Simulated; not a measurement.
Species: Rb17+. Configuration: [Ar] 3d2.

Calculated with a radial shooting solver on a logarithmic mesh with Libxc functionals: scalar-relativistic Kohn-Sham, BP86, spin-polarised, spherical densities, finite nucleus; open shells are filled with parallel spins first (spin-orbit coupling, left out, can overturn this in heavy ions); Fermi nuclear charge, rms radius 4.2036 fm.

Energy parts (Ry):
| part | energy |
|---|---|
| total | -5661.35185 |
| kinetic | 5807.21145 |
| electron-nucleus | -12745.14471 |
| Hartree | 1440.30305 |
| exchange-correlation | -163.72164 |

Orbitals (lengths in bohr, moments of r in powers of bohr; <r^-3> diverges for s and p1/2):
\begin{tabular}{lrrr}
orbital & occ. & eigenvalue (Ry) & <r^-3> \\ \hline
1s up & 1 & -1149.436 & - \\
1s down & 1 & -1149.434 & - \\
2s up & 1 & -191.9533 & - \\
2s down & 1 & -191.6601 & - \\
2p up & 3 & -175.3187 & 1653 \\
2p down & 3 & -175.0998 & 1657 \\
3s up & 1 & -59.65622 & - \\
3s down & 1 & -59.27980 & - \\
3p up & 3 & -54.27639 & 326.4 \\
3p down & 3 & -53.89013 & 323.2 \\
3d up & 2 & -46.13350 & 45.75 \\
3d down & 0 & -45.67866 & 45.46 \\
4s up & 0 & -27.60668 & - \\
4s down & 0 & -27.48903 & - \\
4p up & 0 & -25.59223 & 101.3 \\
4p down & 0 & -25.47695 & 100.2 \\
\end{tabular}

The highest occupied level is 3d up at -627.68 eV. The density falls to 0.001 e/bohr^3 at r = 1.31 bohr. The spin density at the nucleus is -1.889 e/bohr^3 (1s -0.202, 2s -6.347, 3s 4.661).

Time and hardware: the calculation behind this took 0.19 s of wall time on one thread (processor not recorded).
